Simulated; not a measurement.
# One elementary step

Start structure (Ge4H12F2, singlet), relaxed at PBE0-D4/def2-TZVP:

Ge1  (-0.735, -0.165, -0.778)
Ge2  (-0.986, 0.637, 1.499)
Ge3  (1.616, -0.445, -1.324)
Ge4  (-1.910, -2.279, -0.962)
H5  (-1.394, 0.872, -1.704)
H6  (1.664, 2.600, 0.450)
F7  (1.214, 2.637, -0.368)
H8  (1.489, 1.466, 2.253)
F9  (2.122, 2.125, 2.037)
H10  (-2.069, -0.108, 2.298)
H11  (0.334, 0.346, 2.284)
H12  (-1.230, 2.149, 1.600)
H13  (2.030, 0.476, -2.477)
H14  (2.479, -0.156, -0.086)
H15  (1.856, -1.909, -1.739)
H16  (-1.793, -2.841, -2.388)
H17  (-3.399, -2.112, -0.611)
H18  (-1.288, -3.290, 0.016)
(Å)

The step: Ge₄H₁₀ ([GeH3][GeH]([GeH3])[GeH3]) + HF + HF → Ge₄H₉F ([F][GeH2][GeH]([GeH3])[GeH3]) + HF + H₂; bonds formed: Ge2–F7, H6–F9, H8–H11; bonds broken: Ge2–H11, H6–F7, H8–F9. Program: an electronic-structure code. Basis: def2-TZVPP and def2-QZVPP. Cores are frozen in the correlated methods. Filled d shells of the heavier atoms are correlated. The def2 sets are not built for correlating such inner shells, so the correlated values are less sure here. Extrapolation: Hartree–Fock as exp(−7.88 √X), correlation as X^−2.97. Energies below are by CCSD(T) at an estimated basis limit (MP2 extrapolated from triple and quadruple zeta, plus CCSD(T) − MP2 in triple zeta).

Problem. What are the electronic barrier and the energy of the step, from the start structure to the end structure? (To be estimated.)

Solution. The calculation gives: Barrier 169.6 kJ/mol; step energy -29.7 kJ/mol (downhill); reverse barrier, their difference, 199.3 kJ/mol. Barrier and step energy count from the start structure, the reverse barrier from the end structure.

The saddle point: One imaginary mode of 794i cm⁻¹.
```
   pair  start (Å)  saddle (Å)  end (Å)
 Ge2–F7       3.51        2.14     1.79
  H6–F9       1.72        1.09     0.94
 H8–H11       1.61        0.86     0.75
Ge2–H11       1.56        1.82     4.18
  H6–F7       0.93        1.18     1.62
  H8–F9       0.94        1.39     2.54
```

Zero-point energy (harmonic, PBE0-D4): ZPE is 268.9 kJ/mol at the start and 257.3 kJ/mol at the saddle, so the barrier goes from 169.6 to 158.0 kJ/mol.

The T1 diagnostic stays at or below 0.013.

Labels in which every atom is bracketed show which atoms are joined, not bond orders.

For scale, one of the runs: CCSD(T)/def2-TZVPP, 422 basis functions, launched by `dft run in.yaml --threads 4 --pin off --events-out ev --progress --plain --max-ram 63488MiB --backend cuda --devices 0, --max-vram 37GiB`. Hardware: 4 CPU threads of an AMD EPYC 7R13 and a share of one NVIDIA H100, shared host. Wall time 87 s; peak host memory 0.98 GiB.
